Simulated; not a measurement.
Reaction (substitution at a C–O bond): `C[O][Ga]([SH])[O]C` + `[OH][Ge]([F])([F])[F]` → `C[O][Ge]([F])([F])[F]` + `C[O][Ga]([OH])[SH]`

Calculated with an electronic-structure code (gas phase, PBE0-D4/def2-TZVP geometries, no zero-point term in ΔE). CCSD(T)/CBS is the MP2 limit (def2-TZVPP, def2-QZVPP) plus CCSD(T) − MP2 in def2-TZVPP, frozen cores. DFT in def2-TZVPP. B3LYP here is the variant with VWN-RPA as its local correlation; programs differ in this. For Ga, Ge outer-core shells are correlated without core-valence functions, which leaves a few kJ/mol of doubt a bond. Scalar relativity is left out up to krypton. Each species was taken in one conformer, which may not be the lowest.

(1) Is it downhill or uphill in electronic energy at CCSD(T)/CBS, and by how much? (Estimate.)

(2) What do these levels give: B3LYP-D4, ωB97X-V, ωB97M-V, B2PLYP, SCS-MP2/def2-QZVPP, HF/CBS(def2)? (Estimate.)

Largest T1 diagnostic among the species: 0.014.

Results:

(1) Computed: Downhill: ΔE = -0.07 eV.

(2) The program gave: B3LYP-D4 -0.05, ωB97X-V -0.06, ωB97M-V -0.06, B2PLYP -0.06, SCS-MP2/def2-QZVPP -0.07, HF/CBS(def2) -0.07 eV.

Wall time of a run on species here: PBE0-D4/def2-TZVP vibrational analysis, 59 s. It ran on 4 threads of Arm Neoverse V1. Shared host; development build.
